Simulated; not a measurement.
Results of a calculation; reference values are marked as such.
The francium ion Fr5+, configuration [Hg] 6p2.

Level of theory: Dirac Kohn-Sham, PBE, spin-unpolarised, spherical densities, finite nucleus; open shells fill j = l - 1/2 first; Fermi nuclear charge, rms radius 5.6951 fm (a radial shooting solver on a logarithmic mesh with Libxc functionals).

Energy parts (eV):
| part | energy |
|---|---|
| total | -661591.61 |
| kinetic | 787644.03 |
| electron-nucleus | -1683967.32 |
| Hartree | 246464.36 |
| exchange-correlation | -11732.67 |

Orbitals (lengths in bohr, moments of r in powers of bohr):
| orbital | occ. | eigenvalue (eV) | <r^2> | small-component weight |
|---|---|---|---|---|
| 1s1/2 | 2 | -101154.5 | 0.0003058 | 1.12e-01 |
| 2s1/2 | 2 | -18531.69 | 0.004546 | 2.61e-02 |
| 2p1/2 | 2 | -17850.34 | 0.003165 | 2.62e-02 |
| 2p3/2 | 4 | -14941.54 | 0.004337 | 2.26e-02 |
| 3s1/2 | 2 | -4610.539 | 0.02940 | 8.87e-03 |
| 3p1/2 | 2 | -4298.652 | 0.02654 | 8.83e-03 |
| 3p3/2 | 4 | -3638.636 | 0.03276 | 7.78e-03 |
| 3d3/2 | 4 | -3130.159 | 0.02477 | 7.67e-03 |
| 3d5/2 | 6 | -2992.598 | 0.02644 | 7.40e-03 |
| 4s1/2 | 2 | -1155.413 | 0.1385 | 3.14e-03 |
| 4p1/2 | 2 | -1016.894 | 0.1391 | 3.04e-03 |
| 4p3/2 | 4 | -849.9104 | 0.1683 | 2.64e-03 |
| 4d3/2 | 4 | -625.2374 | 0.1709 | 2.43e-03 |
| 4d5/2 | 6 | -594.1580 | 0.1806 | 2.33e-03 |
| 4f5/2 | 6 | -300.4754 | 0.1837 | 1.98e-03 |
| 4f7/2 | 8 | -292.8505 | 0.1889 | 1.94e-03 |
| 5s1/2 | 2 | -273.2225 | 0.6296 | 9.33e-04 |
| 5p1/2 | 2 | -222.2506 | 0.6984 | 8.44e-04 |
| 5p3/2 | 4 | -186.3694 | 0.8501 | 7.13e-04 |
| 5d3/2 | 4 | -112.4058 | 1.153 | 5.32e-04 |
| 5d5/2 | 6 | -107.3520 | 1.224 | 5.04e-04 |
| 6s1/2 | 2 | -76.7789 | 3.061 | 2.24e-04 |
| 6p1/2 | 2 | -62.3213 | 3.754 | 1.84e-04 |
| 6p3/2 | 0 | -55.9184 | 4.497 | 1.57e-04 |

The highest occupied level is 6p1/2 at -62.321 eV. The density falls to 0.001 e/bohr^3 at r = 3.28 bohr. Summed over all electrons, <r^2> = 37.79 bohr^2, which gives a Langevin (diamagnetic) susceptibility term of -29.9 x 10^-6 cm^3/mol. The electron density at the nucleus is 4.087e+06 e/bohr^3.

Timing: the calculation behind this took 0.18 s on one thread (processor not recorded).
